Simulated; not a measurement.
Bh+, configuration [Rn] 5f14 6d4 7s2 (the NIST ground configuration).

Method: Dirac Kohn-Sham, PBE, spin-unpolarised, spherical densities, point nucleus; open shells are shared between the two j in proportion to 2j + 1; speed of light set to 274.072 atomic units (2 times the physical value, a model run); computed with a radial shooting solver on a logarithmic mesh with Libxc functionals.

Energy parts (hartree):
total: -37685.4125
kinetic: 39720.6936
electron-nucleus: -91210.2237
Hartree: 14376.0751
exchange-correlation: -571.9576

Orbitals (lengths in bohr, moments of r in powers of bohr; <r^-3> diverges for s and p1/2):
orbital  occ.  eigenvalue (hartree)  <r^-3>   <1/r>
1s1/2       2             -5267.607       -   115.5
2s1/2       2             -962.7733       -   28.10
2p1/2       2             -935.4806       -   28.12
2p3/2       4             -883.3097   48640   25.88
3s1/2       2             -255.4060       -   10.97
3p1/2       2             -241.8893       -   10.93
3p3/2       4             -229.6329   11730   10.33
3d3/2       4             -205.4561    2160   10.28
3d5/2       6             -202.2478    1982   10.12
4s1/2       2             -70.34449       -   5.041
4p1/2       2             -63.81255       -   4.965
4p3/2       4             -60.40414    3284   4.749
4d3/2       4             -48.64044   571.6   4.612
4d5/2       6             -47.80773   520.2   4.553
4f5/2       6             -31.52237   143.6   4.357
4f7/2       8             -31.25858   140.4   4.333
5s1/2       2             -16.73247       -   2.428
5p1/2       2             -13.94678       -   2.338
5p3/2       4             -13.02269   889.5   2.248
5d3/2       4              -8.22516   136.2   2.057
5d5/2       6              -8.02863   123.3   2.032
6s1/2       2              -2.79186       -   1.052
5f5/2       6              -2.17266   23.29   1.639
5f7/2       8              -2.13106   22.65   1.628
6p1/2       2              -1.93301       -  0.9508
6p3/2       4              -1.77512   150.2  0.9107
6d3/2     1.6              -0.58276   12.99  0.6599
6d5/2     2.4              -0.56433   11.56  0.6489
7s1/2       2              -0.43450       -  0.3907

The highest occupied level is 7s1/2 at -11.823 eV. The density falls to 0.001 e/bohr^3 at r = 4.65 bohr.

The run behind this took 0.25 s on one thread (processor not recorded).
